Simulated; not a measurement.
Relaxation of InCl2(CN) (InCNCl₂) with RKS PBE0-D4/def2-SVP.

```sh
$ dft run in.yaml --threads 4 --pin off --events-out ev --progress --plain --max-ram 3916MiB
```

```yaml
crystal:
  periodic: [false, false, false]
  atoms:
    - {symbol: In, position_ang: [0.317900, 0.554660, 0.002370]}
    - {symbol: Cl, position_ang: [2.608960, 0.568020, 0.058000]}
    - {symbol: Cl, position_ang: [-0.809110, 2.550490, -0.015240]}
    - {symbol: C, position_ang: [-0.775440, -1.341320, -0.023200]}
    - {symbol: N, position_ang: [-1.342320, -2.331850, -0.021930]}
basis:
  gaussian: {orbitals: def2-SVP}
hamiltonian: {xc: pbe0, dispersion: d4}
scf: {omitted_lower_state_checks: [starts]}
output: {orbitals: {seedname: orbitals}}
relax: {f_tol: 0.02, max_steps: 100}
```

Run time 7 s (4 threads of Arm Neoverse V2 on a shared host).

Positions (Å) and forces (eV/Å) at steps 1, 2, 4 of 4:

```xyz
5
step=1 energy=-32727.0284 eV
In    0.318    0.555    0.002   -0.707   -1.216   -0.017
Cl    2.609    0.568    0.058    0.368   -0.014    0.007
Cl   -0.809    2.550   -0.015   -0.193    0.304   -0.005
C    -0.775   -1.341   -0.023    1.823    3.176    0.023
N    -1.342   -2.332   -0.022   -1.291   -2.251   -0.007
5
step=2 energy=-32727.1041 eV
In    0.297    0.517    0.003    0.205    0.352    0.005
Cl    2.615    0.522    0.057   -0.049    0.034   -0.002
Cl   -0.853    2.530   -0.017    0.052   -0.024    0.000
C    -0.740   -1.280   -0.020   -0.378   -0.660    0.003
N    -1.319   -2.289   -0.023    0.169    0.299   -0.005
5
step=4 energy=-32727.1109 eV
In    0.299    0.518    0.005   -0.003   -0.005   -0.001
Cl    2.613    0.549    0.057    0.001    0.002   -0.001
Cl   -0.829    2.540   -0.017    0.001    0.002   -0.001
C    -0.752   -1.301   -0.019    0.002    0.000    0.006
N    -1.331   -2.307   -0.025    0.000    0.002   -0.004
```

In the def2 sets In takes a core potential; there is no spin–orbit coupling.
